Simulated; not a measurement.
`C[S][Zn][Cl]` and `C[S][Zn][S]C` differ in one atom or group.

PBE0-D4/def2-TZVP geometries, multiplicity 1. Each molecule was computed in one conformer, which needn't be the lowest.

Scalar relativity is left out up to krypton.

```tsv
property	`C[S][Zn][Cl]`
HOMO energy (PBE/def2-TZVPP) / eV	-5.91
size of the dipole moment (B3LYP/def2-TZVPP) / D	2.14
HOMO energy (ωB97M-V/def2-TZVPP) / eV	-9.26
LUMO energy (PBE/def2-TZVPP) / eV	-2.01
size of the dipole moment (ωB97M-V/def2-TZVPP) / D	2.04
HOMO–LUMO gap (B3LYP/def2-TZVPP) / eV	5.40
```

Q: What does the change do to each property? (Best estimate.)

A: Computed: 
```
                                          property  `C[S][Zn][S]C`  shift
                 HOMO energy (PBE/def2-TZVPP) / eV           -5.62   0.29
  size of the dipole moment (B3LYP/def2-TZVPP) / D            1.85  -0.29
             HOMO energy (ωB97M-V/def2-TZVPP) / eV           -8.97   0.29
                 LUMO energy (PBE/def2-TZVPP) / eV           -1.57   0.44
size of the dipole moment (ωB97M-V/def2-TZVPP) / D            1.82  -0.22
             HOMO–LUMO gap (B3LYP/def2-TZVPP) / eV            5.52   0.12
```

With PBE0 the HOMO rises by 0.30 eV and the LUMO rises by 0.38 eV, so the gap widens by about 0.08 eV. PBE moves the HOMO by 0.29 eV and ωB97M-V by 0.29 eV. The zero-point energy changes by 99.1 kJ/mol with +12 modes. Dipoles are sizes alone; their direction can turn.

B3LYP here is the variant with VWN-RPA as its local correlation; programs differ in this.

Positive LUMOs are unbound, so they and the gaps depend on the basis.

Wall-clock times of runs on species here (7 to 11 atoms): PBE0-D4/def2-TZVPP single point (2 runs), 2 to 8.5 s each on 2 to 4 threads, plus one NVIDIA H100 GPU for one of the runs; PBE0-D4/def2-TZVP vibrational analysis (2 runs), 54 to 90 s each on 2 to 4 threads, plus one NVIDIA H100 GPU for one of the runs. They ran on AMD EPYC 7R13 or Intel Xeon 6975P-C. The hosts and some GPUs were shared with other jobs. The program was a development build.
